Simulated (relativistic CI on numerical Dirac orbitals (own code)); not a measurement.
## Hs⁴⁶⁺: sensitivity of the levels to the model

Base calculation: Dirac-Coulomb-Breit CI, KLI orbitals optimised for each configuration, model QED (radiative potential, 1s self-energy scaled to tabulated hydrogen-like ionisation energies), unscaled Slater integrals.

Configuration list (outside the closed core [Kr] 4d10): 4f14.5s2, 4f14.5s.5p, 4f14.5s.5d, 4f14.5s.5f, 4f14.5s.5g, 4f14.5p.5d, 4f13.5s2.5p, 4f14.5p2, 4f13.5p3, 4f14.5d2, 4f13.5p.5d2, 4f14.5f2, 4f13.5p.5f2, 4f14.5p.5f, 4f13.5p2.5f. Double excitations out of closed p, d and f shells are left out; levels of such configurations are missing from the list, as are those of other unlisted configurations, and high levels can miss mixing partners.

The lowest level and the first level of each name with at least 55 % of one term (blank where a level has no safe partner in the second run):

| Level | Base (eV) | Shift (eV) |
| --- | --- | --- |
| 4f14.5s2 1S_0 | 0.000 | 0.000 |
| 4f14.5s.5p 3P°_0 | 93.205 | -1.511 |
| 4f14.5s.5p 3P°_1 | 100.635 | -1.481 |
| 4f14.5p2 3P_0 | 210.196 | -2.957 |
| 4f14.5s.5p 3P°_2 | 310.224 | +0.696 |
| 4f14.5s.5p 1P°_1 | 323.717 | +0.695 |
| 4f14.5p2 3P_1 | 420.097 | -0.798 |
| 4f14.5p2 1D_2 | 421.597 | -0.722 |
| 4f13.5s2.5p 3D_3 | 438.155 | -3.494 |
| 4f13.5s2.5p 3G_3 | 468.405 | -2.583 |
| 4f14.5s.5d 3D_1 | 473.026 | +1.155 |
| 4f14.5s.5d 3D_2 | 476.859 | +1.087 |
| 4f14.5s.5d 3D_3 | 510.774 | +1.718 |
| 4f14.5s.5d 1D_2 | 517.174 | +1.655 |
| 4f14.5p.5d 3F°_2 | 571.981 | -0.354 |
| 4f14.5p2 3P_2 | 638.012 | +1.370 |
| 4f14.5p2 1S_0 | 645.226 | +1.340 |
| 4f13.5s2.5p 3G_5 | 655.187 | -1.182 |
| 4f13.5s2.5p 3F_4 | 659.373 | -1.251 |
| 4f13.5s2.5p 3D_1 | 683.919 | -0.510 |
| 4f14.5s.5f 3F°_2 | 704.562 | +2.143 |
| 4f14.5s.5f 3F°_3 | 705.095 | +2.180 |

At this charge energies of transitions that change n are usually good to better than 1 %, and those within a shell (Δn = 0) to a few per cent.

Question: One thing was changed in a second run, which moved the levels as shown. Which?
A. Breit term removed
B. QED terms removed
C. configuration mixing switched off

Answer: A. Breit term removed. The Breit term mainly narrows fine-structure intervals, so removing it widens them.

LS names give the leading component of a level, which can be under half, so a name can repeat, a term be missing and a line seem to break the LS rules.

Of two timed runs behind this, the shorter needed 1.4 s of wall time and the longer 1.8 s, on one thread of Intel Xeon 6975P-C (Granite Rapids). The hosts were shared with other jobs.
